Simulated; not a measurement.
Cn3+, configuration [Rn] 5f14 6d8 7s1 (not the ground configuration).

All-electron calculation, scalar-relativistic Kohn-Sham, r2SCAN, spin-polarised, spherical densities, finite nucleus; open shells are filled with parallel spins first (spin-orbit coupling, left out, can overturn this in heavy ions); meta-GGA in the generalised Kohn-Sham scheme; Fermi nuclear charge, rms radius 6.07 fm (estimated from 0.836 A^(1/3) + 0.57 fm). Program: a radial shooting solver on a logarithmic mesh with Libxc functionals.

Energy parts (eV):
part                       energy
total                 -1276557.41
kinetic                1689399.24
electron-nucleus      -3398532.94
Hartree                 451103.45
exchange-correlation    -18527.15

Orbitals (lengths in bohr, moments of r in powers of bohr; r(90%) holds 90 % of the orbital's charge):
orbital	occ.	eigenvalue (eV)	r(90%)	<r>	<1/r>
1s up	1	-192373.6	0.0187	0.009808	187.1
1s down	1	-192373.5	0.0187	0.009808	187.1
2s up	1	-39230.28	0.0652	0.04118	44.20
2s down	1	-39230.14	0.0652	0.04118	44.20
2p up	3	-29481.90	0.0685	0.04155	31.38
2p down	3	-29481.77	0.0685	0.04155	31.38
3s up	1	-10553.56	0.159	0.1075	15.75
3s down	1	-10553.52	0.159	0.1075	15.75
3p up	3	-7947.645	0.176	0.1172	12.29
3p down	3	-7947.602	0.176	0.1172	12.29
3d up	5	-6360.618	0.167	0.1083	11.04
3d down	5	-6360.525	0.167	0.1083	11.04
4s up	1	-3043.315	0.328	0.2294	6.873
4s down	1	-3043.197	0.328	0.2294	6.872
4p up	3	-2198.800	0.371	0.2574	5.591
4p down	3	-2198.711	0.371	0.2574	5.591
4d up	5	-1592.458	0.391	0.2661	4.995
4d down	5	-1592.342	0.391	0.2661	4.995
4f up	7	-1030.278	0.384	0.2528	4.628
4f down	7	-1030.158	0.384	0.2528	4.628
5s up	1	-811.9574	0.639	0.4546	3.236
5s down	1	-811.6606	0.639	0.4546	3.235
5p up	3	-533.2412	0.742	0.5252	2.650
5p down	3	-532.9887	0.742	0.5252	2.650
5d up	5	-312.2642	0.852	0.5922	2.267
5d down	5	-312.0204	0.852	0.5921	2.267
5f up	7	-109.4816	1.07	0.7090	1.830
5f down	7	-109.1036	1.07	0.7074	1.833
6s up	1	-173.3352	1.31	0.9307	1.473
6s down	1	-172.6446	1.31	0.9277	1.478
6p up	3	-98.3164	1.66	1.163	1.130
6p down	3	-96.8626	1.64	1.154	1.140
6d up	5	-42.2080	2.33	1.584	0.8082
6d down	3	-39.8669	2.32	1.574	0.8164
7s up	1	-39.6912	2.98	2.106	0.6104
7s down	0	-36.7400	3.04	2.140	0.6000

The highest occupied level is 7s up at -39.691 eV. The density falls to 0.001 e/bohr^3 at r = 3.56 bohr. Spin moment in Bohr magnetons: 3. The electron density at the nucleus is 4.052e+07 e/bohr^3 (large components only). Summed over all electrons, <r^2> = 55.68 bohr^2, which gives a Langevin (diamagnetic) susceptibility term of -44.1 x 10^-6 cm^3/mol. The spin density at the nucleus is 2545 e/bohr^3 (1s 11, 2s -9, 3s 9, 4s 16, 5s 2, 6s -119, 7s 2635).

The calculation behind this took 0.35 s (wall time) on one thread (processor not recorded).
